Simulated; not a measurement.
The americium ion Am26+, 69 electrons, occupied as [Xe] 4f14 5d1.

Calculated with a radial shooting solver on a logarithmic mesh with Libxc functionals: Dirac Kohn-Sham, exchange-only PBE, spin-unpolarised, spherical densities, finite nucleus; open shells fill j = l - 1/2 first; Fermi nuclear charge, rms radius 5.9048 fm.

Energy parts (eV):
part                   energy
total              -822529.17
kinetic            1025721.75
electron-nucleus  -2092321.19
Hartree             257042.68
exchange            -12972.42

Orbitals (lengths in bohr, moments of r in powers of bohr):
orbital  occ.  eigenvalue (eV)      <r>       <r^4>
1s1/2       2        -125760.5  0.01302   1.653e-07
2s1/2       2        -24329.54  0.05379  0.00002203
2p1/2       2        -23539.97  0.04332  0.00001244
2p3/2       4        -19044.86  0.05397  0.00002481
3s1/2       2        -6698.997   0.1401   0.0007796
3p1/2       2        -6333.334   0.1313   0.0006553
3p3/2       4        -5286.845   0.1503    0.001082
3d3/2       4        -4704.497   0.1293   0.0006775
3d5/2       6        -4495.710   0.1349   0.0007805
4s1/2       2        -2214.383   0.3025     0.01528
4p1/2       2        -2046.438   0.2999     0.01534
4p3/2       4        -1765.770   0.3363     0.02385
4d3/2       4        -1497.574   0.3306     0.02412
4d5/2       6        -1445.997   0.3412     0.02713
4f5/2       6        -1093.488   0.3244     0.02560
4f7/2       8        -1079.405   0.3294     0.02701
5s1/2       2        -957.5467   0.5962      0.2140
5p1/2       2        -886.7963   0.6099      0.2381
5p3/2       4        -804.7917   0.6682      0.3397
5d3/2       1        -694.8305   0.7011      0.4250
5d5/2       0        -680.2123   0.7169      0.4632
6s1/2       0        -536.3353    1.022       1.779
6p1/2       0        -503.6536    1.054       2.026
6p3/2       0        -469.4709    1.129       2.656

The highest occupied level is 5d3/2 at -694.83 eV. Summed over all electrons, <r^2> = 8.564 bohr^2, which gives a Langevin (diamagnetic) susceptibility term of -6.78 x 10^-6 cm^3/mol. The electron density at the nucleus is 7.883e+06 e/bohr^3.

Time and hardware: the run behind this took 0.15 s (wall time) on one thread (processor not recorded).
